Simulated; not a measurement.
Values are calculated unless marked as measured or tabulated.
Np V, configuration [Rn] 5f3. Level of theory: scalar-relativistic Kohn-Sham, AM05, spin-unpolarised, spherical densities, finite nucleus; Fermi nuclear charge, rms radius 5.7436 fm (a radial shooting solver on a logarithmic mesh with Libxc functionals).

Radial electron density D(r) = 4 pi r^2 rho(r):

```
   r/bohr * D(r) (the largest magnitude, 183, reaches the edge; | marks zero)
0.0009954 |      *
 0.001168 |        *
  0.00136 |         *
 0.001583 |           *
 0.001858 |              *
 0.002163 |                *
 0.002518 |                   *
 0.002955 |                       *
  0.00344 |                          *
 0.004037 |                              *
 0.004699 |                                 *
 0.005471 |                                    *
  0.00642 |                                      *
 0.007474 |                                       *
 0.008701 |                                       *
  0.01021 |                                       *
  0.01189 |                                     *
  0.01384 |                                    *
  0.01624 |                                   *
  0.01891 |                                   *
  0.02201 |                                     *
  0.02583 |                                          *
  0.03007 |                                               *
    0.035 |                                                    *
  0.04108 |                                                      *
  0.04782 |                                                     *
  0.05567 |                                                *
  0.06533 |                                            *
  0.07605 |                                           *
  0.08925 |                                              *
   0.1039 |                                                  *
    0.121 |                                                    *
   0.1419 |                                               *
   0.1652 |                                      *
   0.1924 |                                *
   0.2258 |                                 *
   0.2628 |                                    *
    0.306 |                                     *
    0.359 |                              *
    0.418 |                     *
   0.4866 |               *
    0.571 |            *
   0.6648 |           *
   0.7739 |         *
   0.9082 |       *
    1.057 |     *
    1.231 |   *
    1.444 |  *
    1.681 | *
    1.973 | *
    2.297 |*
    2.674 *
    3.138 *
    3.653 *
    4.253 *
    4.991 *
```

D(r) has 4 maxima, at r = 0.00843, 0.0417, 0.116, 0.287 bohr, and minima at 0.0170, 0.0737, 0.205 bohr, inside which lie 1.84, 10.83, 30.09 electrons.

Run time: the calculation behind this needed 0.19 s (wall time) on one thread (processor not recorded).
